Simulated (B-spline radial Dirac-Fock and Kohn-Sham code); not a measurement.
# Scattering functions of Sg¹⁰⁴⁺

System: the Sg¹⁰⁴⁺ ion in the configuration 1s2 (predicted ground configuration).

Input of the calculation (task.json; shells as n, l, electrons):

```json
{"items": [{
  "Z": 106,
  "q": 104,
  "cfg": [[1, 0, 2]],
  "A": 269,
  "rrms": 5.9666,
  "do": ["scatter"],
  "s": [0.0, 0.05, 0.1, 0.15, 0.2, 0.25, 0.3, 0.35, 0.4, 0.45, 0.5, 0.6, 0.7, 0.8, 0.9, 1.0, 1.1, 1.2, 1.4, 1.6, 1.8, 2.0, 2.5, 3.0, 3.5, 4.0, 5.0, 6.0],
  "pz": [0, 0.1, 0.2, 0.3, 0.4, 0.5, 0.6, 0.8, 1.0, 1.2, 1.4, 1.6, 1.8, 2.0, 2.5, 3.0, 4.0, 5.0, 7.0, 10.0, 15.0, 20.0, 30.0, 40.0, 60.0, 100.0],
  "hv_scatter": [1000, 2000, 10000, 17479.3, 30000, 100000, 200000, 1000000]
}]}
```

Launch: `python xray_run.py task.json out`

Calculated with a radial atomic solver, using Dirac-Fock orbitals of the configuration average with a finite nucleus. f₀ is the Fourier transform of the spherical electron density, S the Waller-Hartree incoherent function, and s = sin θ/λ.

```csv
s (Å⁻¹),f₀,S
0,2.000,0.000
0.05,2.000,0.000
0.1,2.000,0.000
0.15,2.000,0.000
0.2,2.000,0.000
0.25,2.000,0.000
0.3,2.000,0.000
0.35,2.000,0.001
0.4,2.000,0.001
0.45,1.999,0.001
0.5,1.999,0.001
0.6,1.999,0.002
0.7,1.999,0.002
0.8,1.998,0.003
0.9,1.998,0.004
1,1.998,0.005
1.1,1.997,0.006
1.2,1.996,0.007
1.4,1.995,0.010
1.6,1.994,0.013
1.8,1.992,0.016
2,1.990,0.020
2.5,1.985,0.031
3,1.978,0.044
3.5,1.970,0.060
4,1.961,0.077
5,1.940,0.119
6,1.914,0.168
```

f₀ starts at the number of electrons, 2. The sum of ⟨r²⟩ over the electrons is 0.0003368 bohr².
